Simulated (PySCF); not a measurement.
Ranking problems on computed properties.

Species are written as SMILES; each is one conformer at its optimised geometry, gas phase, non-relativistic unless stated. Electronic properties by PySCF.

The conformers computed, where there is a choice (atom-mapped SMILES and torsion angles):
- `[O:1]=[C:2]([F:3])[c:4]1[cH:5][cH:6][c:7]([C:8](=[O:9])[F:10])[cH:11][cH:12]1`: O1–C2–C4–C5 180°, C6–C7–C8–O9 0°
- `[CH3:1][P:2]([CH3:3])(=[O:4])[c:5]1[cH:6][cH:7][cH:8][s:9]1`: C1–P2–C5–C6 -124°
- `[CH2:1]=[CH:2][C:3](=[CH2:4])[C:5](=[CH2:6])[CH2:7][NH2:8]`: C1–C2–C3–C4 172°, C2–C3–C5–C6 100°, C3–C5–C7–N8 -177°, H–N8–C7–C5 65°, H–N8–C7–C5 -177°
- `[CH2:1]=[C:2]([CH3:3])[P-:4][c:5]1[cH:6][cH:7][n:8][cH:9][cH:10]1`: C1–C2–P4–C5 -43°, C2–P4–C5–C6 -18°
- `[CH3:1][C:2]1([NH:3][Si:4]([CH3:5])([NH2:6])[NH2:7])[CH2:8][CH2:9]1`: C1–C2–N3–Si4 112°, C2–N3–Si4–C5 -46°, H–N6–Si4–N3 56°, H–N6–Si4–N3 -169°, H–N7–Si4–N3 56°, H–N7–Si4–N3 -172°
- `[CH2:1]=[CH:2]/[CH:3]=[N:4]/[CH:5]1[CH2:6][CH2:7][CH2:8]1`: C1–C2–C3–N4 179°, C3–N4–C5–C6 131°
- `[F:1][C:2]([F:3])([F:4])[c:5]1[cH:6][cH:7][cH:8][p:9][c:10]1[Cl:11]`: F1–C2–C5–C6 119°

The conformers of `C=N[C@@H]1CC[C@@H]2C[C@@H]21` aren't listed.

Question: Rank by smallest rotational constant, highest first (GFN2-xTB).
A. `O=C(F)C1=CC=C(C(=O)F)C=C1`
B. `CP(C)(=O)C1=CC=CS1`
C. `C=C(C)[P-]c1ccncc1`
D. `C=CC(=C)C(=C)CN`

Answer: D (1.249 GHz), B (0.758 GHz), C (0.585 GHz), A (0.391 GHz).

Question: Rank by HOMO–LUMO gap, highest first (PBE0/pcSseg-1 at GFN2-xTB geometries).
A. `O=C(F)c1ccc(C(=O)F)cc1`
B. `C=CC(=C)C(=C)CN`
C. `CP(C)(=O)c1cccs1`
D. `C=C/C=N/C1CCC1`
E. `CC1(N[Si](C)(N)N)CC1`

Answer: E (7.42 eV), C (6.23 eV), D (6.08 eV), B (5.94 eV), A (5.54 eV).

Give the two extremes of that set in kcal/mol.

`O=C(F)c1ccc(C(=O)F)cc1`: 128 kcal/mol; `CC1(N[Si](C)(N)N)CC1`: 171 kcal/mol.

Question: Rank by dipole moment, lowest first (PBE0/pcSseg-1 at GFN2-xTB geometries).
A. `C=CC(=C)C(=C)CN`
B. `CP(C)(=O)c1cccs1`
C. `C1CCC1/N=C/C=C`
D. `O=C(F)c1ccc(C(=O)F)cc1`

Answer: D (0.00 D), C (1.28 D), A (1.47 D), B (3.62 D).

Give the two extremes of that set in atomic units.

`O=C(F)c1ccc(C(=O)F)cc1`: 0.00 au; `CP(C)(=O)c1cccs1`: 1.43 au.

Question: Rank by HOMO energy, lowest first (PBE0/pcSseg-1 at GFN2-xTB geometries).
A. `C=CC(=C)C(=C)CN`
B. `FC(F)(F)C1=CC=CP=C1Cl`
C. `[C@H]12[C@@H]([C@H](N=C)CC2)C1`
D. `C1CC1(N[Si](N)(N)C)C`
E. `O=C(F)c1ccc(C(=O)F)cc1`
F. `CP(C)(=O)c1cccs1`

Answer: E (-8.69 eV), B (-7.60 eV), F (-7.28 eV), C (-7.10 eV), A (-6.72 eV), D (-6.32 eV).

By how much do the two ends of that ranking differ?

By 2.37 eV, between `CC1(N[Si](C)(N)N)CC1` and `O=C(F)c1ccc(C(=O)F)cc1`.

Run times: 8 timed runs behind this (PBE0/pcSseg-1 NMR shielding; inputs of 14 to 24 atoms) took 25 s to 1.8 min of wall time each (median 49 s), on one thread of various Arm Neoverse processors (where recorded). Some hosts were shared with other jobs, which can slow a run.
